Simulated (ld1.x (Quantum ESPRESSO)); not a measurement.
## What one change does to a pseudopotential (astatine, TM)

```
Element                 : At
Generator               : ld1.x (Quantum ESPRESSO) 7.5
Type                    : norm-conserving Troullier–Martins (Kleinman–Bylander form)
Functional              : LDA (PZ)
Relativity              : scalar-relativistic
Frozen core             : [Xe] 4f14
Valence charge          : 17
Reference configuration : 5d10 6s1.5 6p5.5
Partial waves           : 6p (bound): rc 1.65 bohr; 5d (bound): rc 1.90 bohr; 5f channel at 0.05 Ry: rc 1.85 bohr; 6s (bound): rc 1.40 bohr
Local potential         : the s channel
Core correction         : Bessel-smoothed model core, default radius (core density twice the valence density)
```

Change: core correction Bessel-smoothed model core inside 0.98 bohr.

Cutoffs: the cutoffs (Ry, on a coarse ladder) from which the occupation-weighted sum of valence levels, in a spherical-Bessel basis at the reference potential, stays within 10 and 1 mRy of its value at 400 Ry; they do not see the model core or the augmentation charge, which bear on the density cutoff. Errors are all-electron minus pseudo energies relative to the spin-unpolarised reference configuration.

Q: Predict the effect on cutoff, ghosts and configuration errors.

A: The potential gets neither clearly harder nor softer (100 Ry and 180 Ry → 100 Ry and 180 Ry); the errors of the 9 common tests hardly move; neither file shows a bound ghost. The default core radius of the base comes out at 0.78 bohr. A wider model core is smoother and lowers the density cutoff, which this test does not measure.

```csv
quantity,base,changed
"cutoff, loose",100 Ry,100 Ry
"cutoff, tight",180 Ry,180 Ry
bound ghosts,none,none
"error for 5d10 6s2 6p5, meV [ΔE -6.45 eV]",+0.8,+0.8
"error for 5d10 6s2 6p4, meV [ΔE 4.24 eV]",-5.0,-4.9
"error for 5d10 6s2 6p3, meV [ΔE 23.21 eV]",-8.1,-8.0
"error for 5d10 6s2 6p2, meV [ΔE 51.16 eV]",-6.2,-6.1
"error for 5d10 6s2 6p1, meV [ΔE 88.68 eV]",+0.1,+0.3
"error for 5d10 6s1 6p6, meV [ΔE 6.53 eV]",-1.3,-1.3
"error for 5d10 6s1 6p5, meV [ΔE 17.89 eV]",-0.9,-0.9
"error for 5d10 6s1.5 6p5.5 (spin-polarised), meV [ΔE -0.12 eV]",+0.1,+0.2
"error for 5d10 6s2 6p5 (spin-polarised), meV [ΔE -6.56 eV]",+1.0,+1.1
s: phases at 2.04 bohr within 0.05 rad from the reference energy up to (Ry; the scan ends near 5),0.5,0.5
p: phases at 2.04 bohr within 0.05 rad from the reference energy up to (Ry; the scan ends near 5),to the end of the scan,to the end of the scan
d: phases at 2.04 bohr within 0.05 rad from the reference energy up to (Ry; the scan ends near 5),1.0,1.0
f: phases at 2.04 bohr within 0.05 rad from the reference energy up to (Ry; the scan ends near 5),to the end of the scan,to the end of the scan
```

Of two timed runs behind this, the shorter took 2.9 s of wall time and the longer 3 s, on one thread (processor not recorded).
